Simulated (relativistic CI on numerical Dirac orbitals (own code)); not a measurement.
# Calculated levels, Ra⁴⁹⁺

Method of calculation: Dirac-Coulomb-Breit CI, separate exchange-only KLI orbitals for each configuration, QED by a radiative potential, unscaled Slater integrals (own radial code, finite nucleus).

Configuration list (outside the closed core [Ar] 3d10): 4s²4p⁶4d³, 4s²4p⁶4d²4f, 4s²4p⁵4d⁴, 4s²4p⁵4d³4f, 4s4p⁶4d⁴, 4s4p⁶4d³4f, 4s²4p⁶4d²5s, 4s²4p⁶4d4f5s, 4s²4p⁶4d²5p, 4s²4p⁵4d³5s, 4p⁶4d⁴4f, 4s²4p⁶4d²5f, 4s4p⁶4d²4f5s, 4s²4p⁶4d5s5p, 4s²4p⁶4d²6s, 4s²4p⁶4d²6p, 4s²4p⁶4d²6f, 4s²4p⁶4d²7p, 4s²4p⁶4d4f², 4s²4p⁶4f³, 4s²4p⁵4d4f³, 4s4p⁶4d4f³, 4s²4p⁶4f²5s, 4p⁶4d⁵, 4p⁵4d⁶, 4p⁵4d⁵4f, 4s²4p⁶4d5s², 4s²4p⁶4f5s², 4s²4p⁵4d4f5s², 4s4p⁶4d4f5s². Double excitations out of closed p, d and f shells are left out; levels of such configurations are missing from the list, as are those of other unlisted configurations, and high levels can miss mixing partners. These lack a partner that the ground configuration has and come out too high: 4s²4p⁶4d²5p, 4s²4p⁵4d³5s, 4s²4p⁶4d²5f, 4s²4p⁶4d²6s, 4s²4p⁶4d²6p.

The lowest level is 4s²4p⁶4d³ ⁴F3/2, with 42 % of that term; Hund's rules for 4s²4p⁶4d³ give ⁴F with J = 3/2, in agreement.

```csv
No.,Configuration,Term,J,E (cm⁻¹),%,Next component (%),jj configuration (%)
1,4s²4p⁶4d³,⁴F,3/2,0,42,40 ²D,4d3/2^3 (98)
2,4s²4p⁶4d³,⁴F,5/2,337603,80,17 ²D,4d3/2^2 4d5/2 (99)
3,4s²4p⁶4d³,⁴P,3/2,361589,38,33 ⁴F,4d3/2^2 4d5/2 (99)
4,4s²4p⁶4d³,²H,9/2,382049,48,41 ²G,4d3/2^2 4d5/2 (99)
5,4s²4p⁶4d³,²G,7/2,382545,50,29 ⁴F,4d3/2^2 4d5/2 (98)
6,4s²4p⁶4d³,⁴P,1/2,385227,57,43 ²P,4d3/2^2 4d5/2 (99)
7,4s²4p⁶4d³,²D,5/2,483256,47,28 ⁴P,4d3/2^2 4d5/2 (97)
8,4s²4p⁶4d³,⁴F,7/2,713607,69,28 ²G,4d3/2 4d5/2^2 (98)
9,4s²4p⁶4d³,⁴F,9/2,735244,49,40 ²H,4d3/2 4d5/2^2 (98)
10,4s²4p⁶4d³,⁴P,3/2,753875,40,37 ²D,4d3/2 4d5/2^2 (99)
11,4s²4p⁶4d³,²P,1/2,767321,57,42 ⁴P,4d3/2 4d5/2^2 (99)
12,4s²4p⁶4d³,⁴P,5/2,768782,44,33 ²D,4d3/2 4d5/2^2 (97)
13,4s²4p⁶4d³,²H,11/2,775418,99,1 4s²4p⁵4d³4f ²H,4d3/2 4d5/2^2 (99)
14,4s²4p⁶4d³,²D,5/2,809744,43,43 ²F,4d3/2 4d5/2^2 (98)
15,4s²4p⁶4d³,²F,7/2,811150,76,21 ²G,4d3/2 4d5/2^2 (98)
16,4s²4p⁶4d³,²D,3/2,898740,82,13 ²P,4d3/2 4d5/2^2 (97)
17,4s²4p⁶4d³,²G,9/2,1111040,48,39 ⁴F,4d5/2^3 (98)
18,4s²4p⁶4d³,²P,3/2,1166725,43,39 ²D,4d5/2^3 (97)
19,4s²4p⁶4d³,²D,5/2,1211845,58,21 ²F,4d5/2^3 (97)
20,4s²4p⁵4d⁴,⁴P°,3/2,1740978,21,19 ⁴D°,4p3/2^3 4d3/2^4 (96)
21,4s²4p⁵4d⁴,⁴D°,5/2,2043797,26,26 ⁶D°,4p3/2^3 4d3/2^3 4d5/2 (96)
22,4s²4p⁵4d⁴,⁴P°,1/2,2083665,27,22 ²P°,4p3/2^3 4d3/2^3 4d5/2 (97)
23,4s²4p⁵4d⁴,⁴D°,7/2,2088268,23,21 ²F°,4p3/2^3 4d3/2^3 4d5/2 (94)
24,4s²4p⁵4d⁴,⁴F°,9/2,2092380,29,21 ⁴G°,4p3/2^3 4d3/2^3 4d5/2 (96)
25,4s²4p⁵4d⁴,²D°,3/2,2092561,26,22 ⁴F°,4p3/2^3 4d3/2^3 4d5/2 (97)
26,4s²4p⁵4d⁴,⁴G°,11/2,2118640,32,28 ²H°,4p3/2^3 4d3/2^3 4d5/2 (97)
27,4s²4p⁵4d⁴,²G°,7/2,2124716,22,20 ²F°,4p3/2^3 4d3/2^3 4d5/2 (95)
28,4s²4p⁵4d⁴,⁴F°,5/2,2147481,24,21 ²F°,4p3/2^3 4d3/2^3 4d5/2 (95)
29,4s²4p⁵4d⁴,⁴D°,3/2,2163024,22,18 ⁴P°,4p3/2^3 4d3/2^3 4d5/2 (92)
30,4s²4p⁵4d⁴,⁴D°,5/2,2180054,24,17 ⁴F°,4p3/2^3 4d3/2^3 4d5/2 (93)
31,4s²4p⁵4d⁴,²G°,9/2,2197133,30,21 ⁴F°,4p3/2^3 4d3/2^3 4d5/2 (96)
32,4s²4p⁵4d⁴,⁴F°,7/2,2208698,25,23 ²F°,4p3/2^3 4d3/2^3 4d5/2 (95)
33,4s²4p⁵4d⁴,²F°,5/2,2219444,26,25 ⁴G°,4p3/2^3 4d3/2^3 4d5/2 (70)
34,4s²4p⁵4d⁴,²D°,3/2,2263618,27,22 ⁴F°,4p3/2^3 4d3/2^3 4d5/2 (64)
35,4s²4p⁵4d⁴,⁴D°,1/2,2264680,28,23 ²P°,4p3/2^3 4d3/2^3 4d5/2 (72)
36,4s²4p⁶4d²4f,⁴H°,7/2,2379815,44,38 ²G°,4d3/2^2 4f5/2 (94)
37,4s²4p⁶4d²4f,⁴I°,9/2,2387844,55,31 ²H°,4d3/2^2 4f5/2 (94)
38,4s²4p⁵4d⁴,⁶D°,7/2,2397433,30,15 ²F°,4p3/2^3 4d3/2^2 4d5/2^2 (89)
39,4s²4p⁵4d⁴,⁶D°,9/2,2405243,30,15 ⁴H°,4p3/2^3 4d3/2^2 4d5/2^2 (93)
40,4s²4p⁵4d⁴,⁶D°,3/2,2418752,23,16 ²P°,4p3/2^3 4d3/2^2 4d5/2^2 (88)
41,4s²4p⁵4d⁴,⁴P°,1/2,2429474,31,30 ⁴D°,4p3/2^3 4d3/2^2 4d5/2^2 (98)
42,4s²4p⁵4d⁴,⁴G°,11/2,2436404,30,22 ⁶F°,4p3/2^3 4d3/2^2 4d5/2^2 (96)
43,4s²4p⁵4d⁴,⁴D°,7/2,2442876,29,14 ⁴F°,4p3/2^3 4d3/2^2 4d5/2^2 (79)
44,4s²4p⁵4d⁴,⁴F°,5/2,2443861,18,15 ²D°,4p3/2^3 4d3/2^2 4d5/2^2 (77)
45,4s²4p⁵4d⁴,⁴D°,5/2,2451599,28,17 ⁴F°,4p3/2^3 4d3/2^2 4d5/2^2 (89)
```

Energies count from the lowest computed level; ° marks odd parity. Filled j subshells are mostly left out of the jj labels.

The mean weight of the leading LS term, summed over parents, in these 45 levels is 40 %, and that of the leading jj configuration (from the same eigenvectors) 93 %, so jj coupling describes them better and the LS labels are nominal.

At this charge energies of transitions that change n are usually good to better than 1 %, and those within a shell (Δn = 0) to a few per cent.

LS names give the leading component of a level, which can be under half, so a name can repeat, a term be missing and a line seem to break the LS rules.

The calculation behind this took 7.9 s on one thread of AMD EPYC 9R45 (Zen 5). The host was shared, so the time is rough.
